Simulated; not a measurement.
Reactions of `BOC(=C)[SiH3]`.

Computed with an electronic-structure code on PBE0-D4/def2-TZVP structures; ΔE is electronic, products minus reactants. CCSD(T)/CBS is the MP2 limit (def2-TZVPP, def2-QZVPP) plus CCSD(T) − MP2 in def2-TZVPP, frozen cores. This one scheme is used for every species. Functionals use def2-TZVPP. For Se outer-core shells are correlated without core-valence functions, which leaves a few kJ/mol of doubt a bond. Scalar relativity is left out up to krypton. Each species was taken in one conformer, which may not be the lowest.

```json
{"reaction": "`BOC(=C)[SiH3]` + `C[SiH](F)F` → `B[SiH](F)F` + `C=C([SiH3])OC`", "CCSD/CBS(def2) (kcal/mol)": "62.9", "B2PLYP (kcal/mol)": "63.1", "ωB97M-V (kcal/mol)": "64.3"}
{"reaction": "`BOC(=C)[SiH3]` + H₂Se → `C=C([SiH3])[SeH]` + `BO`", "CCSD/CBS(def2) (kcal/mol)": "-9.4", "B2PLYP (kcal/mol)": "-9.0", "ωB97M-V (kcal/mol)": "-7.8"}
{"reaction": "`BOC(=C)[SiH3]` + `C#N` → `N#C[SiH3]` + `BOC=C`", "CCSD/CBS(def2) (kcal/mol)": "-11.9", "B2PLYP (kcal/mol)": "-13.0", "ωB97M-V (kcal/mol)": "-11.2"}
{"reaction": "`BOC(=C)[SiH3]` + `B[SiH2]C` → `B[SiH2]B` + `C=C([SiH3])OC`", "CCSD/CBS(def2) (kcal/mol)": "54.6", "B2PLYP (kcal/mol)": "54.5", "ωB97M-V (kcal/mol)": "55.4"}
{"reaction": "`BOC(=C)[SiH3]` + `CCB(C)O` → `BCB(C)O` + `C=C([SiH3])OC`", "CCSD/CBS(def2) (kcal/mol)": "36.1", "B2PLYP (kcal/mol)": "35.4", "ωB97M-V (kcal/mol)": "35.3"}
```

Q: Give the CCSD(T)/CBS values in the same order. (An estimate is asked.)

A: The calculation gave: 63.3, -9.8, -11.2, 54.5, 36.0 kcal/mol.

Largest T1 diagnostic: 0.015, for `B[SiH2]B`.

Wall-clock times of runs on species here (3 to 14 atoms): PBE0-D4/def2-TZVPP single point (14 runs), 0.3 to 6 s each; wB97M-V/def2-TZVPP single point (14 runs), 0.95 to 15 s each; CCSD(T)/def2-QZVPP single point (4 runs), 3.6 to 58 s each; PBE0-D4/def2-TZVP vibrational analysis (11 runs), 3.6 s to 3.1 min each. They ran on 2 to 4 threads of various AMD EPYC and Arm Neoverse processors (where recorded). Some hosts were shared, so the times are rough. The program was a development build.
